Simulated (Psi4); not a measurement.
C₂H₆Cl₂Si, triplet, at the geometry of the source list (a higher spin typed on purpose: for a closed-shell molecule this is an excited state).

Input for Psi4:
```
memory 2 GB

molecule {
0 3
C     1.46970000   -0.56850000   -0.39370000
Si    0.04640000    0.66220000   -0.12100000
C    -1.52280000   -0.18950000    0.53220000
Cl    0.63840000    2.07840000    1.21270000
Cl   -0.38170000    1.58440000   -1.88200000
H     1.19660000   -1.33230000   -1.11570000
H     2.35960000   -0.06830000   -0.76690000
H     1.73950000   -1.06940000    0.53130000
H    -2.32760000    0.52520000    0.68340000
H    -1.88050000   -0.94260000   -0.16360000
H    -1.33770000   -0.67970000    1.48340000
}

set {
  basis sto-3g
  reference uks
  scf_type pk
  puream true
  d_convergence 1e-8
  dft_radial_points 99
  dft_spherical_points 590
}

energy('pbe0')
print_variables()
```

Question: What nuclear repulsion energy does PBE0/STO-3G in Psi4 give?

Answer: 363.8247 Eh

Question: What is the computed dipole moment (PBE0/STO-3G)?

Answer: 3.29 D

Question: Give the number of basis functions at the level PBE0/STO-3G.

Answer: 43

Question: What is the computed <S^2> (PBE0/STO-3G)?

Answer: 2.003

Question: What is the computed total energy (PBE0/STO-3G)?

Answer: -1274.751292 Ha

These values belong to the state on which the SCF converged, which isn't shown to be the lowest.
